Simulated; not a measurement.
Reactions of `BN([SiH3])[SiH3]`.

Calculated with an electronic-structure code (gas phase, PBE0-D4/def2-TZVP geometries, no zero-point term in ΔE). CCSD(T)/CBS is the MP2 limit (def2-TZVPP, def2-QZVPP) plus CCSD(T) − MP2 in def2-TZVPP, frozen cores. This one scheme is used for every species, atoms too. Double bonds are as drawn, so ΔE can hold a change between cis and trans. Functionals use def2-TZVPP. No spin–orbit coupling; open shells (•) take unrestricted orbitals. Spin–orbit coupling would lower the free atoms: a little for F. Elements past krypton have def2 core potentials. For Br, In, Sb, Se, Te outer-core shells are correlated without core-valence functions, so the limit isn't a true one: a few kJ/mol of doubt a bond, and 10 to 20 or more in all where bonds break to atoms. Scalar relativity is left out up to krypton. One conformer a species, not always the lowest.

| reaction | ωB97X-V (eV) | MP2/CBS(def2) (eV) | CCSD(T)/CBS(def2) (eV) |
| --- | --- | --- | --- |
| `BN([SiH3])[SiH3]` + `C[Si]Br` → `CBN([SiH3])[SiH3]` + `[SiH]Br` | 0.11 | 0.16 | 0.12 |
| `BN([SiH3])[SiH3]` + `C[CH2][SbH2]` → `C[CH2][SbH][SiH3]` + `BN[SiH3]` | 0.08 | 0.04 | 0.05 |
| `BN([SiH3])[SiH3]` + `O=C[SeH]` → `B[Se]C=O` + `[SiH3]N[SiH3]` | 0.37 | 0.30 | 0.32 |
| `BN([SiH3])[SiH3]` → `[SiH3]BN[SiH3]` | 0.59 | 0.73 | 0.64 |
| `BN([SiH3])[SiH3]` + F• → `BN([SiH2])[SiH3]`• + H–F | -1.77 | -2.23 | -1.94 |
| `BN([SiH3])[SiH3]` + H₂Te → `B[TeH]` + `[SiH3]N[SiH3]` | 0.53 | 0.44 | 0.46 |
| `BN([SiH3])[SiH3]` + `[CH3][InH][O][SiH3]` → `BN([SiH3])[SiH2]C` + `[SiH3][O][InH2]` | -0.24 | -0.14 | -0.17 |
| `BN([SiH3])[SiH3]` + `BNC(C)O` → `OBN([SiH3])[SiH3]` + `BNCC` | -1.83 | -1.92 | -1.88 |
| `BN([SiH3])[SiH3]` → `BN[SiH3]` + `[SiH2]` | 2.94 | 3.10 | 2.87 |
| `BN([SiH3])[SiH3]` + `C/N=C\N` → `C/N=C/N[SiH3]` + `BN[SiH3]` | -0.25 | -0.23 | -0.23 |

Largest T1 diagnostic: 0.016, for `B[Se]C=O`.

Wall times of runs on species here (2 to 15 atoms): PBE0-D4/def2-TZVPP single point (24 runs), 0.15 to 9.5 s each on 2 to 4 threads, plus one NVIDIA H100 GPU for 2 of the runs; PBE0-D4/def2-TZVP vibrational analysis (20 runs), 0.9 s to 3.5 min each on 2 to 4 threads, plus one NVIDIA H100 GPU for 3 of the runs. They ran on various AMD EPYC, Arm Neoverse and Intel Xeon processors (where recorded). Some hosts and some GPUs were shared, so the times are rough. The program was a development build.
